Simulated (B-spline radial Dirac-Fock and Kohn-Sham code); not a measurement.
## Binding energies of Md³⁺

System: the Md³⁺ ion, configuration [Rn] 5f11 7p1 (not the ground configuration); nuclear rms radius 5.8921 fm (A = 258).

Input of the calculation (task.json; shells as n, l, electrons):

```json
{"items": [{
  "Z": 101,
  "q": 3,
  "cfg": [[1, 0, 2], [2, 0, 2], [2, 1, 6], [3, 0, 2], [3, 1, 6], [3, 2, 10], [4, 0, 2], [4, 1, 6], [4, 2, 10], [4, 3, 14], [5, 0, 2], [5, 1, 6], [5, 2, 10], [5, 3, 11], [6, 0, 2], [6, 1, 6], [7, 1, 1]],
  "A": 258,
  "rrms": 5.8921,
  "do": ["binding"]
}]}
```

Command: `python xray_run.py task.json out`

These are calculated numbers from a radial finite-basis atomic code; the model is ΔSCF Dirac-Fock with Breit, self-energy and vacuum polarisation, finite nucleus, configuration average. No correlation. Energies are counted from the vacuum level. Subshells whose hole state is unreliable or did not converge are left out.

All terms are in eV, carry their sign (relaxation lowers the binding energy) and add up to the binding energy; ⟨r⟩ is the mean radius of the orbital in the initial state.

```csv
subshell,−ε (Koopmans),relaxation,Gaunt,retardation,self-energy,vacuum polarisation,binding energy,⟨r⟩ (bohr)
1s,146713.0,-115.18,-741.24,72.29,-505.11,146.17,145569.9,0.012
2s,28666.0,-69.16,-95.18,7.71,-88.47,25.16,28446.1,0.049
2p1/2,27715.9,-75.80,-158.88,13.73,-12.40,4.20,27486.8,0.039
2p3/2,21551.9,-67.50,-94.94,23.92,-8.26,-0.70,21404.4,0.050
3s,7569.2,-40.19,-19.74,1.69,-20.79,5.99,7496.1,0.127
3p1/2,7133.2,-42.08,-32.46,2.21,-3.50,1.12,7058.5,0.119
3p3/2,5666.0,-37.49,-18.83,5.01,-2.30,-0.22,5612.2,0.139
3d3/2,4994.7,-41.61,-14.35,1.47,1.18,-0.25,4941.1,0.120
3d5/2,4716.9,-40.19,-10.16,1.60,0.50,-0.23,4668.4,0.126
4s,2107.9,-19.96,-4.82,0.42,-5.74,1.67,2079.5,0.274
4p1/2,1904.1,-20.26,-8.00,0.51,-0.86,0.30,1875.8,0.271
4p3/2,1499.5,-17.83,-4.16,1.25,-0.55,-0.08,1478.1,0.309
4d3/2,1179.6,-18.34,-2.55,0.21,0.36,-0.08,1159.2,0.303
4d5/2,1107.8,-17.66,-1.52,0.26,0.19,-0.07,1089.0,0.314
5s,535.1,-8.65,-1.15,0.09,-1.53,0.45,524.3,0.560
5p1/2,448.3,-8.33,-1.87,0.10,-0.19,0.07,438.1,0.577
5p3/2,343.5,-6.88,-0.85,0.29,-0.11,-0.03,335.9,0.655
5d3/2,214.2,-6.06,-0.35,0.02,0.11,-0.02,207.9,0.715
5d5/2,198.2,-5.65,-0.13,0.03,0.07,-0.02,192.5,0.742
5f,53.29,-3.50,0.17,-0.03,0.06,-0.01,49.97,1.003
6s,112.0,-1.83,-0.21,0.01,-0.33,0.10,109.8,1.219
6p1/2,82.46,-1.62,-0.31,0.01,-0.03,0.01,80.52,1.325
6p3/2,63.00,-1.08,-0.11,0.04,-0.01,-0.01,61.83,1.551
7p,22.15,-0.01,-0.03,0.00,0.00,0.00,22.11,3.775
```

For the deepest level, K (1s), the Breit terms make up -0.460 % of the binding energy, QED -0.247 % and orbital relaxation -0.079 %.

Spin-orbit splittings: 2p 6082.3 eV, 3p 1446.4 eV, 3d 272.7 eV, 4p 397.7 eV, 4d 70.22 eV, 5p 102.2 eV, 5d 15.38 eV.
